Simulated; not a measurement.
Question: The mean radii <r> (bohr) of the occupied orbitals of an atom or ion are listed with their occupations. All-electron calculation, non-relativistic Kohn-Sham, exchange-only B88, spin-polarised, spherical densities, point nucleus. Program: a radial shooting solver on a logarithmic mesh with Libxc functionals.

| orbital | occ. | <r> |
|---|---|---|
| 1s up | 1 | 0.01699 |
| 1s down | 1 | 0.01699 |
| 2s up | 1 | 0.07122 |
| 2s down | 1 | 0.07122 |
| 2p up | 3 | 0.06008 |
| 2p down | 3 | 0.06008 |
| 3s up | 1 | 0.1779 |
| 3s down | 1 | 0.1779 |
| 3p up | 3 | 0.1688 |
| 3p down | 3 | 0.1688 |
| 3d up | 5 | 0.1465 |
| 3d down | 5 | 0.1465 |
| 4s up | 1 | 0.3823 |
| 4s down | 1 | 0.3823 |
| 4p up | 3 | 0.3825 |
| 4p down | 3 | 0.3825 |
| 4d up | 5 | 0.3806 |
| 4d down | 5 | 0.3806 |
| 4f up | 7 | 0.3720 |
| 4f down | 7 | 0.3720 |
| 5s up | 1 | 0.8024 |
| 5s down | 1 | 0.8024 |
| 5p up | 3 | 0.8413 |
| 5p down | 3 | 0.8412 |
| 5d up | 5 | 0.9515 |
| 5d down | 5 | 0.9514 |
| 6s up | 1 | 1.788 |
| 6s down | 1 | 1.783 |
| 6p up | 3 | 2.007 |
| 6p down | 3 | 1.993 |
| 7s up | 1 | 4.096 |

Name the element and its charge. Open shells, if any, are filled with parallel spins first.

Answer: Z = 89, actinium, charge +2: Ac2+ in [Rn] 7s1. The 1s radius gives Z: for a bare nucleus <r> = 1.5/Z, 0.01685 bohr for Z = 89, and screening makes it slightly larger (0.01699 here). The occupations add up to 87, and the charge is Z minus that.

The calculation behind this took 0.44 s (wall time) on one thread of Arm Neoverse N1. The host was shared with other jobs, which can slow a run.
